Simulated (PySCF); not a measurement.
## AtCl: from constants to spectrum

RHF-CCSD(T) constants of AtCl, ¹Σ⁺ (singlet), closed shell (PySCF, scalar-relativistic core potentials, basis sets At def2-SVP with ECP60, Cl def2-SVP; masses 209.9871 and 34.9689 u):

* ωe: 329.3 cm⁻¹
* ωexe: 1.33 cm⁻¹
* Be: 0.090117 cm⁻¹
* αe: 0.000408 cm⁻¹
* De to At + Cl: 1.69 eV

Question: What force constant and bond length do these constants imply?

Answer: Reduced mass μred = 29.977 u; k = 5.8918×10⁻⁷·μred·ωe² (u, cm⁻¹, mdyn/Å) = 1.92 mdyn/Å; Re = √(16.8576/(μred·Be)) (u, cm⁻¹, Å) = 2.498 Å.

Question: Estimate the centrifugal constant D from the Kratzer relation and find the Dunham coefficient a1.

Answer: D = 4Be³/ωe² = 2.7e-08 cm⁻¹; a1 = −1 − αeωe/(6Be²) = -3.76.

Correlated steps freeze 9 core orbitals. Correlated levels converge slowly with the basis: in double zeta they bind strong bonds too weakly, by up to about 1 eV, and carry superposition errors of some tenths. These are scalar-relativistic numbers at best; spin–orbit coupling would shift them, the dissociation energy most. Where the molecule has an RHF reference, its open-shell atoms are computed with UHF.
